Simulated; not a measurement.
Reactions of `CC[SiH2][SnH3]`.

Calculated with an electronic-structure code (gas phase, PBE0-D4/def2-TZVP geometries, no zero-point term in ΔE). CBS: MP2 limit from def2 TZ/QZ plus the TZ coupled-cluster correction, frozen cores. This one scheme is used for every species. DFT in def2-TZVPP. Elements past krypton have def2 core potentials. For I, Se, Sn outer-core shells are correlated without core-valence functions, which leaves a few kJ/mol of doubt a bond. Scalar relativity is left out up to krypton. One conformer a species, not always the lowest.

```csv
reaction,r2SCAN-D4 (eV)
`CC[SiH2][SnH3]` + `[CH3][AlH][I]` → `CC[SiH2]I` + `[CH3][AlH][SnH3]`,0.58
`CC[SiH2][SnH3]` + `O[Si]1(O[SiH3])CO1` → `O[Si]1([SnH3])CO1` + `CC[SiH2]O[SiH3]`,0.25
`CC[SiH2][SnH3]` + `F[SiH2][SiH3]` → `F[SiH2][SnH3]` + `CC[SiH2][SiH3]`,0.03
`CC[SiH2][SnH3]` + H₂S → `[SH][SnH3]` + `CC[SiH3]`,-0.32
`CC[SiH2][SnH3]` + `C[SeH]` → `C[Se][SnH3]` + `CC[SiH3]`,-0.46
`CC[SiH2][SnH3]` + `C=C(N)[SiH3]` → `N[SiH2][SnH3]` + `C=C([SiH3])CC`,-0.53
```

Problem. Give the CCSD(T)/CBS values in the same order. (Best estimate.)

Solution. The program gave: 0.57, 0.27, 0.06, -0.30, -0.49, -0.65 eV.

Largest T1 diagnostic: 0.014, for `O[Si]1([SnH3])CO1`.

Wall times of runs on species here: PBE0-D4/def2-TZVP vibrational analysis (14 runs), 2.9 s to 3.2 min each. They ran on 2 to 4 threads of various AMD EPYC, Arm Neoverse and Intel Xeon processors (where recorded). Some shared hosts; development build.
